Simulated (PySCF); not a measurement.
Z-matrix (Å, degrees):
```
C
C 1 1.3224
H 1 1.0836 2 120.22
H 2 1.0845 1 118.03 3 0.01
C 2 1.4943 4 116.08 1 -180.00
H 5 1.0892 2 112.65 4 -179.43
H 5 1.0922 6 107.86 2 -122.56
H 5 1.0922 6 107.82 7 -114.89
C 1 1.4955 3 114.24 2 -179.99
F 9 1.3886 1 109.44 3 -0.56
H 9 1.0924 10 107.18 1 121.81
H 9 1.0925 11 108.61 10 -115.51
```
Charge 0, spin multiplicity 1.

Question: Estimate the dipole moment, LUMO and HOMO that TPSSh-D3(BJ)/def2-TZVP // CAM-B3LYP-D3(BJ)/def2-TZVP run with PySCF returns for this input.

Answer: 
The dipole moment comes out as 2.13 D. The LUMO is -0.17 eV and the HOMO comes out as -6.65 eV.
